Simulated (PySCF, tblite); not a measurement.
Isomers of C4H8F3NSi2, one GFN2-xTB conformer each. Single-point energies are computed at PBE0/pcSseg-1 (PySCF, gas phase, no added dispersion term), electronic only.

Question: Rank them by PBE0/pcSseg-1 energy, lowest first (kcal/mol).
A. `[CH:1]#[C:2][CH2:3][NH:4][SiH2:5][SiH2:6][C:7]([F:8])([F:9])[F:10]` with C2–C3–N4–Si5 153°, C3–N4–Si5–Si6 -171°, N4–Si5–Si6–C7 -170°
B. `[CH:1]#[C:2][CH2:3][SiH2:4][NH:5][SiH2:6][C:7]([F:8])([F:9])[F:10]` with C2–C3–Si4–N5 178°, C3–Si4–N5–Si6 180°, Si4–N5–Si6–C7 -11°
C. `[CH3:1][Si@:2]([SiH3:3])([C:4]#[N:5])[CH2:6][C:7]([F:8])([F:9])[F:10]` with C1–Si2–C6–C7 -82°

Answer: C (0.0), B (31.7), A (60.4).

As drawn, the lowest has a C≡N group, which the highest lacks; the highest has a C≡C bond and an N–H bond, which the lowest lacks. GFN2-xTB itself gives, in the same order: 19.2, 0.0, 23.9. GFN2-xTB puts C#CC[SiH2]N[SiH2]C(F)(F)F lowest instead; measured from each level's own lowest isomer, the values differ by up to 36.5 kcal/mol (C#CCN[SiH2][SiH2]C(F)(F)F: 23.9 against 60.4).

Which frontier levels, dipoles and rotational constants go with these structures?

```json
{"SMILES": "C[Si@]([SiH3])(C#N)CC(F)(F)F", "HOMO (eV, PBE0/pcSseg-1)": "-9.00", "LUMO (eV)": "-0.82", "dipole (D)": "2.19", "A, B, C (MHz)": "1239, 641.4, 559.3"}
{"SMILES": "C#CC[SiH2]N[SiH2]C(F)(F)F", "HOMO (eV, PBE0/pcSseg-1)": "-7.62", "LUMO (eV)": "-0.13", "dipole (D)": "3.34", "A, B, C (MHz)": "2211, 413.8, 375.7"}
{"SMILES": "C#CCN[SiH2][SiH2]C(F)(F)F", "HOMO (eV, PBE0/pcSseg-1)": "-7.35", "LUMO (eV)": "-1.01", "dipole (D)": "3.39", "A, B, C (MHz)": "2917, 321.0, 308.6"}
```

What happens when harmonic zero-point energies from GFN2-xTB frequencies are added?

```tsv
SMILES	ZPE (kcal/mol)	electronic (kcal/mol)	with ZPE (kcal/mol)
C[Si@]([SiH3])(C#N)CC(F)(F)F	69.1	0.0	0.0
C#CC[SiH2]N[SiH2]C(F)(F)F	67.4	31.7	30.0
C#CCN[SiH2][SiH2]C(F)(F)F	67.5	60.4	58.8
```

The zero-point energies span 1.7 kcal/mol. The order is unchanged.

Wall-clock times with 18 atoms in the input: PBE0/pcSseg-1 NMR shielding in PySCF (3 runs), 72 s to 1.9 min each. They ran on one thread of Arm Neoverse N1 or Arm Neoverse V1. The times give a sense of scale. The hosts were shared with other jobs.
